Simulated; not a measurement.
Results of a calculation; reference values are marked as such.
Species: Ra IV. Configuration: [Hg] 6p5 (the NIST ground configuration). Code: a radial shooting solver on a logarithmic mesh with Libxc functionals. Model: Dirac Kohn-Sham, BLYP, spin-unpolarised, spherical densities, point nucleus; open shells are shared between the two j in proportion to 2j + 1; speed of light set to 171.295 atomic units (1.25 times the physical value, a model run).

Spin-orbit splittings of the eigenvalues, e(l+1/2) - e(l-1/2), with zeta = 2 splitting/(2l+1) and mean radii in bohr:

| shell | occ. | splitting (eV) | zeta (eV) | <r> j=l-1/2 | <r> j=l+1/2 |
|---|---|---|---|---|---|
| 2p | 6 | 1749 | 1166 | 0.05365 | 0.05957 |
| 3p | 6 | 395.5 | 263.7 | 0.1569 | 0.1675 |
| 3d | 10 | 92.09 | 36.83 | 0.1450 | 0.1484 |
| 4p | 6 | 100.1 | 66.74 | 0.3606 | 0.3821 |
| 4d | 10 | 20.94 | 8.375 | 0.3812 | 0.3881 |
| 4f | 14 | 5.403 | 1.544 | 0.3831 | 0.3867 |
| 5p | 6 | 22.03 | 14.69 | 0.8044 | 0.8533 |
| 5d | 10 | 3.577 | 1.431 | 0.9785 | 0.9975 |
| 5f | 0 | 0.2838 | 0.08109 | 1.790 | 1.816 |
| 6p | 5 | 3.541 | 2.361 | 1.932 | 2.058 |

Cost: the calculation behind this took 0.22 s of wall time on one thread (processor not recorded).
